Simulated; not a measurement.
Dispersion coefficients C6 (hartree bohr^6) between ground-configuration atoms and ions, from the Casimir-Polder integral (3/pi) of alpha_A(iw) alpha_B(iw). All-electron calculation, scalar-relativistic Kohn-Sham, LB94 model potential, spin-unpolarised, spherical densities, finite nucleus; Fermi nuclear charge, rms radius of each element as measured or else 0.836 A^(1/3) + 0.57 fm. Program: a radial shooting solver on a logarithmic mesh with Libxc functionals. Response by self-consistent Sternheimer equations with the Hartree and adiabatic LDA kernel, the relativistic mass of each level held fixed and spin-orbit coupling left out. For heavy and open-shell atoms this level of theory can miss by tens of per cent.

\begin{tabular}{lrrrrrrrrr}
C6 & Fr & Be+ & Pd+ & Dy & Yb+ & Pb+ & Ho3+ & Sr+ & Pa3+ \\ \hline
Fr & 2118 &  &  &  &  &  &  &  &  \\
Be+ & 314.2 & 47.84 &  &  &  &  &  &  &  \\
Pd+ & 285.0 & 42.98 & 64.90 &  &  &  &  &  &  \\
Dy & 1763 & 266.7 & 245.8 & 1491 &  &  &  &  &  \\
Yb+ & 724.1 & 110.2 & 119.4 & 619.1 & 270.0 &  &  &  &  \\
Pb+ & 523.7 & 79.93 & 106.5 & 452.3 & 211.2 & 180.2 &  &  &  \\
Ho3+ & 154.9 & 22.79 & 40.44 & 132.9 & 68.17 & 63.98 & 26.58 &  &  \\
Sr+ & 943.8 & 142.7 & 139.3 & 799.5 & 337.2 & 252.4 & 76.85 & 431.1 &  \\
Pa3+ & 304.9 & 45.40 & 71.52 & 261.4 & 128.5 & 116.0 & 45.41 & 148.8 & 79.40 \\
\end{tabular}

Static polarisabilities (bohr^3): Fr ([Rn] 7s1) 159.1, Be+ ([He] 2s1) 19.91, Pd+ ([Kr] 4d9) 10.63, Dy ([Xe] 4f10 6s2) 113.7, Yb+ ([Xe] 4f14 6s1) 39.21, Pb+ ([Hg] 6p1) 21.90, Ho3+ ([Xe] 4f10) 5.020, Sr+ ([Kr] 5s1) 58.40, Pa3+ ([Rn] 5f2) 11.66. The combination rule 2 Ca Cb / ((alpha_b/alpha_a) Ca + (alpha_a/alpha_b) Cb) gives 476.9 for Pb+-Fr, against 523.7 from the integral.

Timing: 9 timed runs behind this took 0.07 to 0.87 s of wall time each (median 0.64 s), on one thread (processor not recorded).
